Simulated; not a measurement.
Basis sets compared for the cluster GaC₆⁺ (the lowest singlet isomer of a short search). The state is a singlet with charge 1. Geometry r2SCAN-D4/def2-SVP. The program on 4 threads of Arm Neoverse N1 on a shared host; times are rough, and most runs start from earlier orbitals.

```xyz
7

Ga    0.421   -3.084   -0.832
C    -0.776    0.053   -0.586
C    -0.213    1.548    0.420
C     0.126   -0.905   -0.248
C     0.856    1.151    1.101
C    -1.191    1.287   -0.439
C     0.777   -0.050    0.583
```

The restricted singlet is unstable towards broken spin symmetry in Hartree–Fock (as tested in another run); at PBE-D4/def2-SVP, PBE-D4/def2-TZVP, PBE0-D4/def2-SVP, PBE0-D4/def2-TZVP this wasn't settled. Another isomer (singlet) lies 0.21 eV lower at r2SCAN-D4/def2-TZVP; other spin states weren't run for this one.

```tsv
level	functions	energy (Eh)	HOMO (eV)	LUMO (eV)	wall time
PBE-D4/def2-SVP	116	-2151.9274	-11.86	-10.02	1.6 s
PBE0-D4/def2-SVP	116	-2151.9464	-12.73	-9.31	2.5 s
```

(1) Estimate the rows for PBE-D4/def2-TZVP, PBE0-D4/def2-TZVP (with forces).

Answers

(1) 
```csv
level,functions,energy (Eh),HOMO (eV),LUMO (eV),wall time
PBE-D4/def2-TZVP,234,-2152.4173,-11.82,-10.10,3.7 s
PBE0-D4/def2-TZVP (with forces),234,-2152.4369,-12.68,-9.38,9 s
```
